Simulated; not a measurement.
Program: an electronic-structure code. Geometries: PBE0-D4/def2-TZVP. ΔE: electronic, gas phase. CCSD(T)/CBS is the MP2 limit (def2-TZVPP, def2-QZVPP) plus CCSD(T) − MP2 in def2-TZVPP, frozen cores. This one scheme is used for every species, atoms too. No spin–orbit coupling; open shells (•) take unrestricted orbitals. Spin–orbit coupling would lower the free atoms: a little for Cl. For Ga outer-core shells are correlated without core-valence functions, so the limit isn't a true one: a few kJ/mol of doubt a bond, and 10 to 20 or more in all where bonds break to atoms. Scalar relativity is left out up to krypton. Each species was taken in one conformer, which may not be the lowest.

Consider the hydrogen abstraction from a Ga–H bond: `C[O][GaH][OH]` + Cl• → `C[O][Ga][OH]`• + HCl.

| species | HF/def2-TZVPP energy (Eh) |
| --- | --- |
| `C[O][GaH][OH]` | -2113.87896 |
| Cl• | -459.47685 |
| `C[O][Ga][OH]`• | -2113.27491 |
| HCl | -460.09908 |

(1) Work out ΔE.

Largest T1 diagnostic among the species: 0.017.

Answers

(1) ΔE = (-2113.27491) + (-460.09908) − (-2113.87896) − (-459.47685) = -0.01818 Eh = -47.7 kJ/mol. CCSD(T)/CBS gives -81.4 kJ/mol.

In def2-TZVPP, CCSD(T) changes the Hartree–Fock value by −31.5 kJ/mol (the triples alone add −6.2 kJ/mol) and MP2 changes it by −44.3 kJ/mol. From PBE to PBE0 (25 % exact exchange), in def2-TZVPP and without D4, ΔE moves by +15.2 kJ/mol.

Wall times of runs on species here (2 to 9 atoms): PBE0-D4/def2-TZVPP single point (3 runs), 0.2 to 4.5 s each on 2 threads; PBE0-D4/def2-TZVP vibrational analysis (2 runs), 1.5 s to 2.4 min each on 2 threads, plus one NVIDIA H100 GPU for one of the runs. The processor was AMD EPYC 7R13 (where recorded). Some hosts and some GPUs were shared, so the times are rough. The program was a development build.
